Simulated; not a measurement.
Results of a calculation; reference values are marked as such.
The radon ion Rn18+, 68 electrons, occupied as [Xe] 4f14. Level of theory: scalar-relativistic Kohn-Sham, PBE, spin-unpolarised, spherical densities, point nucleus (a radial shooting solver on a logarithmic mesh with Libxc functionals).

Unscreened Slater integrals over Kohn-Sham orbitals (cm^-1). Empty in this configuration: 5d.

integral    value
F0(5p,5p)  245870
F2(5p,5p)  133570
F0(5p,5s)  256500
G1(5p,5s)  172710
F0(5p,4f)  299970
F2(5p,4f)   97847
G2(5p,4f)   32201
G4(5p,4f)   29273
F0(5p,4d)  300610
F2(5p,4d)   97869
G1(5p,4d)   27496
G3(5p,4d)   27862
F0(5p,5d)  231650
F2(5p,5d)  123100
G1(5p,5d)  153980
G3(5p,5d)   98143
F0(5s,5s)  269410
F0(5s,4f)  322920
G3(5s,4f)   39778
F0(5s,4d)  323710
G2(5s,4d)   37065
F0(5s,5d)  239920
G2(5s,5d)  111410
F0(4f,4f)  499820
F2(4f,4f)  255850
F4(4f,4f)  164720
F6(4f,4f)  119780
F0(4f,4d)  495980
F2(4f,4d)  246900
F4(4f,4d)  160040
G1(4f,4d)  274760
G3(4f,4d)  181160
G5(4f,4d)  130610
F0(4f,5d)  274690
F2(4f,5d)   80887
F4(4f,5d)   40778
G1(4f,5d)   24539
G3(4f,5d)   25696
G5(4f,5d)   21453
F0(4d,4d)  498380
F2(4d,4d)  254210
F4(4d,4d)  171390
F0(4d,5d)  275190
F2(4d,5d)   80564
F4(4d,5d)   39645
G0(4d,5d)   19592
G2(4d,5d)   24376
G4(4d,5d)   20750
F0(5d,5d)  220240
F2(5d,5d)  118070
F4(5d,5d)   81514

Timing: the calculation behind this needed 0.21 s (wall time) on one thread (processor not recorded).
